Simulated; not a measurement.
A made-up structure of CH5B2Cl, closed shell:

B1  (-0.572, 0.938, -0.035)
C2  (0.122, -0.087, 0.677)
B3  (0.485, -0.744, -0.516)
Cl4  (-0.399, -2.163, -0.727)
H5  (0.063, 1.688, -0.853)
H6  (-1.741, 0.986, 0.205)
H7  (1.154, 0.347, 1.079)
H8  (-0.465, -0.652, 1.522)
H9  (1.352, -0.314, -1.353)
(Å)

It is relaxed with PBE-D4/def2-SVP and then PBE0-D4/def2-TZVP. Atoms count as bonded within 1.22 times the sum of their covalent radii (H–H: 0.88 Å). The end point is not checked to be a true minimum.

**Question.** Does its bonding change? (Judge from chemistry; the calculation decides.)

**Answer.** The calculation gives: Yes. Formed: none; broken: B1–B3.

Where it ends: The first stage lowers the energy by 1.35 eV in 9 steps. It ends as CH₅B₂Cl ([BH2][CH2][BH][Cl]):
```
atom    x (Å)    y (Å)    z (Å)
  B1  -0.6554   1.1548   0.0505
  C2   0.1049  -0.0705   0.6298
  B3   0.5683  -0.9549  -0.5547
 Cl4  -0.1265  -2.5369  -0.8288
  H5  -0.0934   1.9086  -0.6902
  H6  -1.8043   1.3537   0.3171
  H7   1.0487   0.3547   1.0119
  H8  -0.4321  -0.6147   1.4051
  H9   1.3899  -0.5948  -1.3406
```

Labels in which every atom is bracketed show which atoms are joined, not bond orders.

For scale, one of the runs: PBE0-D4/def2-TZVP relaxation, 160 basis functions, launched by `dft run in.yaml --threads 2 --pin off --events-out ev --progress --plain --max-ram 4352MiB`. Hardware: 2 CPU threads of an Arm Neoverse V1, shared host. Wall time about 34 s.
